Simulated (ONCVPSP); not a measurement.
# Pseudopotential generation for bismuth (Bi): ONCV, PBE, scalar-relativistic.

Input for ONCVPSP 4.0.1:

```
# ATOM AND REFERENCE CONFIGURATION
# atsym  z   nc   nv     iexc    psfile
  Bi 83.00   13    1        4      upf
#
#   n    l    f
    1    0    2.00
    2    0    2.00
    2    1    6.00
    3    0    2.00
    3    1    6.00
    3    2   10.00
    4    0    2.00
    4    1    6.00
    4    2   10.00
    4    3   14.00
    5    0    2.00
    5    1    6.00
    5    2   10.00
    6    0    2.00
#
# PSEUDOPOTENTIAL AND OPTIMIZATION
# lmax
    1
#
#   l,   rc,      ep,       ncon, nbas, qcut
    0    1.50    0.00    4    9    5.10
    1    1.35    0.40    4    9    5.80
#
# LOCAL POTENTIAL
# lloc, lpopt,  rc(5),   dvloc0
    4    5    1.30    0.00
#
# VANDERBILT-KLEINMAN-BYLANDER PROJECTORs
# l, nproj, debl
    0    2    2.60
    1    2    2.60
#
# MODEL CORE CHARGE
# icmod, fcfact, rcfact
    1    0.30    0.00
#
# LOG DERIVATIVE ANALYSIS
# epsh1, epsh2, depsh
   -3.00    5.00    0.02
#
# OUTPUT GRID
# rlmax, drl
    6.00    0.01
#
# TEST CONFIGURATIONS
# ncnf
    4
# nvcnf
#   n    l    f
    2
    6    0    2.00
    6    1    3.00
#
    2
    6    0    2.00
    6    1    2.00
#
    2
    6    0    2.00
    6    1    1.00
#
    2
    6    0    1.00
    6    1    4.00
#
```

Command:

```bash
oncvpsp.x < Bi.dat > Bi.out
```

The program printed (shortened: citation, most of the input echo, consistency checks and plot data are left out):

```
ONCVPSP  (Optimized Norm-Conservinng Vanderbilt PSeudopotential)
scalar-relativistic version 4.0.1

#   n    l    f        energy (Ha)
    1    0    2.00    -3.3337963E+03
    2    0    2.00    -5.9983066E+02
    2    1    6.00    -5.1311820E+02
    3    0    2.00    -1.4557669E+02
    3    1    6.00    -1.2081066E+02
    3    2   10.00    -9.5976252E+01
    4    0    2.00    -3.4210829E+01
    4    1    6.00    -2.6098525E+01
    4    2   10.00    -1.6837341E+01
    4    3   14.00    -6.6402741E+00
    5    0    2.00    -6.8274406E+00
    5    1    6.00    -4.5506644E+00
    5    2   10.00    -2.0144389E+00
    6    0    2.00    -1.4699186E+00

Reference configufation results
  iterations    23
  all-electron total energy (Ha)   -2.15290619D+04

Begin loop to  construct optimized pseudo wave functions
and semi-local pseudopoentials for all angular momenta

   Wellstate for l =  0  n =  8
     eigenvalue =   1.1301
     asymptotic potential =   1.6301
     half-point radius =  3.0326

Calculating optimized projector #   1

 for l=   0

    Fraction of norm inside rc  0.193715
    Optimizing pswf for qcut=   5.11 a_B^-1,  ecut=  13.06 Ha

optimize: ERROR ps0norm > uunorm, code will stop
```

The run stopped because the continuity conditions at rc already need more norm inside rc than the all-electron wave has, so norm conservation cannot be met.

The run took about 0.25 s on one core of a shared server CPU.
